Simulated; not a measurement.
The gradient vanishes at this geometry of [GeH5Si]+ (point group Cs).

```xyz
7

Si    -1.0963     0.1403    -0.0202
Ge     1.5838    -0.0993    -0.4816
H     -1.5212    -0.9169    -0.9570
H     -1.2175     1.5444    -0.4557
H     -1.1689    -0.1449     1.4236
H      1.5466    -1.5717    -0.0191
H      1.8736     1.0481     0.5101
```
Charge +1, spin multiplicity 3.

### Question
Is this stationary point a minimum or a saddle point for r2SCAN/def2-TZVP, unrestricted as run? Give the evidence from the Hessian.

### Answer
Minimum. Vibrational wavenumbers (cm⁻¹): 106, 183, 247, 274, 292, 554, 732, 809, 912, 916, 2025, 2112, 2248, 2304, 2312. At this level the state lies 41.8 kcal/mol above the end found at multiplicity 1. At this point <S²> = 2.01.
